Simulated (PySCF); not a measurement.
Compound: Hf(C5H4Me)Cl3, C₆H₇Cl₃Hf (singlet state).
SMILES: `C[c-]12->[Hf+]345([Cl])([Cl])([Cl])<-[cH]([cH]->3[cH]->41)[cH]->52`

The closed-shell ground state was solved at several levels (PySCF, density fitting, gas phase). Geometry: PBE0-D3(BJ)/def2-SVP; no solvent, vibrations or thermal averaging. Atoms past krypton carry effective core potentials; spin–orbit coupling is left out.

```
                         level  basis functions  HOMO (eV)  LUMO (eV)  gap (eV)  dipole (D)
               B3LYP/def2-SVPD              292      -7.53      -1.96      5.57        4.42
KT2/pcSseg-1 (def2-TZVP on Hf)              249      -6.72      -2.59      4.13        4.31
```

(1) Estimate the row for PBE0/pcSseg-1 (def2-TZVP on Hf), a basis of 249 functions; the other rows only guide the guess.

(2) Over all these levels, which gives the widest orbital gap and which the narrowest?

(3) How far do the dipole and the HOMO energy spread over the levels?

## Answers

(1) HOMO -7.79 eV, LUMO -1.70 eV, gap 6.09 eV, dipole 4.51 D.

(2) PBE0/pcSseg-1 (def2-TZVP on Hf) (global hybrid, 25 % exact exchange) has the widest, 6.09 eV, and KT2/pcSseg-1 (def2-TZVP on Hf) (GGA) the narrowest, 4.13 eV. The two share the basis. From the narrowest to the widest the HOMO moves by -1.07 eV and the LUMO by +0.89 eV.

(3) The dipole runs from 4.31 to 4.51 D (mean 4.42 D) and the HOMO from -7.79 to -6.72 eV.

Wall-clock times with 17 atoms in the input: KT2/pcSseg-1 Hf:def2-TZVP NMR shielding, 2.1 min; PBE0/pcSseg-1 Hf:def2-TZVP NMR shielding, 2.2 min; TDDFT B3LYP/def2-SVPD, 3.4 min. They ran on one thread of Arm Neoverse N1. This isn't a like-for-like benchmark. The hosts were shared with other jobs, which can slow a run.
